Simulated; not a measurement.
Question: Am LX, 36 electrons, occupied as [Kr]. Method: non-relativistic Kohn-Sham, PBE, spin-polarised, spherical densities, point nucleus; relativity is left out, which matters for an element this heavy; computed with a radial shooting solver on a logarithmic mesh with Libxc functionals. Some entries of the table are withheld. Estimate them.

orbital,occ.,eigenvalue (eV),<r> (bohr)
1s,2,-110774.9,0.01591
2s,2,-22116.23,(1)
2p,6,-21536.93,0.05599
3s,2,(2),0.1620
3p,6,-7699.812,0.1533
3d,10,-7203.256,0.1324
4s,2,(3),0.3119
4p,6,-3837.450,(4)

Answer: 
(1) 2s <r> (bohr): 0.06642
(2) 3s eigenvalue (eV): -7972.299
(3) 4s eigenvalue (eV): -3962.621
(4) 4p <r> (bohr): 0.3065

The run behind this took 0.14 s of wall time on one thread (processor not recorded).
